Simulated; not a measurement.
The mendelevium ion Md60+, configuration [Kr] 4d5 (the NIST ground configuration).

All-electron calculation, Dirac Kohn-Sham, exchange-only PBE, spin-unpolarised, spherical densities, finite nucleus; open shells fill j = l - 1/2 first; Fermi nuclear charge, rms radius 5.89 fm (estimated from 0.836 A^(1/3) + 0.57 fm). Program: a radial shooting solver on a logarithmic mesh with Libxc functionals.

Energy parts (hartree):
part                   energy
total             -32937.3129
kinetic            43518.5158
electron-nucleus  -82088.2247
Hartree             6058.3436
exchange            -425.9475

Orbitals (lengths in bohr, moments of r in powers of bohr):
orbital  occ.  eigenvalue (hartree)      <r>
1s1/2       2             -5482.979  0.01181
2s1/2       2             -1163.733  0.04863
2p1/2       2             -1131.790  0.03875
2p3/2       4             -905.2893  0.05027
3s1/2       2             -391.7538   0.1261
3p1/2       2             -377.1826   0.1176
3p3/2       4             -322.3621   0.1372
3d3/2       4             -300.0641   0.1176
3d5/2       6             -289.5232   0.1232
4s1/2       2             -181.2063   0.2555
4p1/2       2             -174.5695   0.2502
4p3/2       4             -156.3867   0.2795
4d3/2       4             -146.3962   0.2663
4d5/2       1             -142.8674   0.2740

The highest occupied level is 4d5/2 at -3887.6 eV. The density falls to 0.001 e/bohr^3 at r = 0.76 bohr. The electron density at the nucleus is 1.327e+07 e/bohr^3. Summed over all electrons, <r^2> = 1.406 bohr^2, which gives a Langevin (diamagnetic) susceptibility term of -1.11 x 10^-6 cm^3/mol.

Time and hardware: the calculation behind this took 0.13 s of wall time on one thread (processor not recorded).
